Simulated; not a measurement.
Species: Cf+. Configuration: [Xe] 4f14 5d10 5f10 6s1 6p6 7s1 7p1 (not the ground configuration). Calculated with a radial shooting solver on a logarithmic mesh with Libxc functionals: scalar-relativistic Kohn-Sham, B86b exchange with PBE correlation, spin-unpolarised, spherical densities, finite nucleus; Fermi nuclear charge, rms radius 5.84 fm (estimated from 0.836 A^(1/3) + 0.57 fm).

Radial electron density D(r) = 4 pi r^2 rho(r):

r (bohr),D(r) (e/bohr)
0.001888,63.32
0.002216,74.19
0.0026,85.92
0.003051,98.18
0.003609,111.0
0.004235,122.6
0.00497,132.5
0.00588,140.3
0.0069,144.2
0.008097,144.3
0.009578,140.6
0.01124,134.7
0.01319,128.8
0.0156,125.9
0.01831,129.5
0.02149,141.0
0.02542,160.1
0.02983,180.0
0.035,193.8
0.04141,195.0
0.04859,182.7
0.05702,165.3
0.06746,155.6
0.07916,163.1
0.0929,181.2
0.109,191.4
0.129,177.3
0.1513,146.5
0.1776,123.7
0.2101,125.8
0.2465,139.7
0.2893,137.4
0.3422,107.8
0.4016,73.01
0.4713,53.01
0.5575,48.78
0.6542,47.23
0.7678,40.18
0.9082,29.69
1.066,21.50
1.251,15.95
1.48,11.42
1.736,7.540
2.038,4.377
2.41,2.254
2.828,1.262
3.319,0.8460
3.895,0.6308
4.608,0.4312
5.407,0.2516
6.345,0.1185
7.506,0.04141
8.809,0.01137
10.34,0.002222
12.23,0.0002610

D(r) has 4 maxima, at r = 0.00753, 0.0385, 0.109, 0.265 bohr, and minima at 0.0156, 0.0680, 0.189 bohr, inside which lie 1.82, 10.73, 30.16 electrons.

The run behind this took 0.28 s on one thread (processor not recorded).
